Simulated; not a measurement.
Reactions of `O[SiH2][CH2][GeH3]`.

Gas-phase electronic energies from the program, PBE0-D4/def2-TZVP geometries. CCSD(T)/CBS adds triple-zeta CCSD(T) − MP2 to the extrapolated MP2 energy (def2 sets, frozen cores). This one scheme is used for every species, atoms too. DFT in def2-TZVPP. Open shells (•) are unrestricted, without spin–orbit coupling. Spin–orbit coupling would lower the free atoms: a little for C, O, Si; clearly for Ge. Bonds to Ga, Ge, Se are less sure, by a few kJ/mol each and by 10 to 20 or more in all where they break to atoms, as the def2 sets lack core-valence functions. Scalar relativity is left out up to krypton. One conformer a species, not always the lowest. Close contacts that the SMILES don't draw, and that count in the energies: Ga···O 2.24 Å in `O[SiH2][CH2][GaH2]`.

```json
{"reaction": "`O[SiH2][CH2][GeH3]` → C• + Ge• + 8 H• + O• + Si•", "CCSD(T)/CBS(def2) (kJ/mol)": "3987"}
{"reaction": "`O[SiH2][CH2][GeH3]` + `[CH3][GaH2]` → `O[SiH2][CH2][GaH2]` + `[CH3][GeH3]`", "CCSD(T)/CBS(def2) (kJ/mol)": "-34"}
{"reaction": "`O[SiH2][CH2][GeH3]` → `[CH3][GeH3]` + `O[SiH]`", "CCSD(T)/CBS(def2) (kJ/mol)": "193"}
{"reaction": "`O[SiH2][CH2][GeH3]` + `CSCN` → `NC[S][GeH3]` + `CC[SiH2]O`", "CCSD(T)/CBS(def2) (kJ/mol)": "-42"}
{"reaction": "`O[SiH2][CH2][GeH3]` + NH₃ → `N[SiH2][CH2][GeH3]` + H₂O", "CCSD(T)/CBS(def2) (kJ/mol)": "?"}
{"reaction": "`O[SiH2][CH2][GeH3]` + NH₃ → `NC[SiH2]O` + GeH₄", "CCSD(T)/CBS(def2) (kJ/mol)": "86"}
{"reaction": "`O[SiH2][CH2][GeH3]` + `C[SiH](O)F` → `C[SiH](F)O[SiH2]O` + `[CH3][GeH3]`", "CCSD(T)/CBS(def2) (kJ/mol)": "?"}
{"reaction": "`O[SiH2][CH2][GeH3]` + BH₃ → `B[SiH2][CH2][GeH3]` + H₂O", "CCSD(T)/CBS(def2) (kJ/mol)": "109"}
{"reaction": "`O[SiH2][CH2][GeH3]` + `O=C[SeH]` → `O=C[Se][GeH3]` + `C[SiH2]O`", "CCSD(T)/CBS(def2) (kJ/mol)": "?"}
{"reaction": "`O[SiH2][CH2][GeH3]` + `CO[SiH3]` → `CO[SiH2][SiH2]O` + `[CH3][GeH3]`", "CCSD(T)/CBS(def2) (kJ/mol)": "24"}
```

Fill in the missing values. (Best estimate.)

Computed: `O[SiH2][CH2][GeH3]` + NH₃ → `N[SiH2][CH2][GeH3]` + H₂O: +42.1 kJ/mol; `O[SiH2][CH2][GeH3]` + `C[SiH](O)F` → `C[SiH](F)O[SiH2]O` + `[CH3][GeH3]`: -124.5 kJ/mol; `O[SiH2][CH2][GeH3]` + `O=C[SeH]` → `O=C[Se][GeH3]` + `C[SiH2]O`: -75.1 kJ/mol.

Largest T1 diagnostic: 0.016, for `O[SiH]`.

Wall-clock times of runs on species here (3 to 13 atoms): PBE0-D4/def2-TZVPP single point (22 runs), 0.2 to 6.5 s each on 2 to 4 threads, plus one NVIDIA H100 GPU for 2 of the runs; PBE0-D4/def2-TZVP relaxation (22 runs), 0.8 to 97 s each on 2 to 4 threads, plus one NVIDIA H100 GPU for 3 of the runs; CCSD(T)/def2-TZVPP single point (22 runs), 0.3 s to 7.8 min each on 2 to 4 threads, plus one NVIDIA H100 GPU for 3 of the runs; PBE0-D4/def2-TZVP vibrational analysis (17 runs), 0.8 s to 4.9 min each on 2 to 4 threads, plus one NVIDIA H100 GPU for one of the runs. They ran on various AMD EPYC, Arm Neoverse and Intel Xeon processors (where recorded). Some hosts and some GPUs were shared, and the program was a development build.
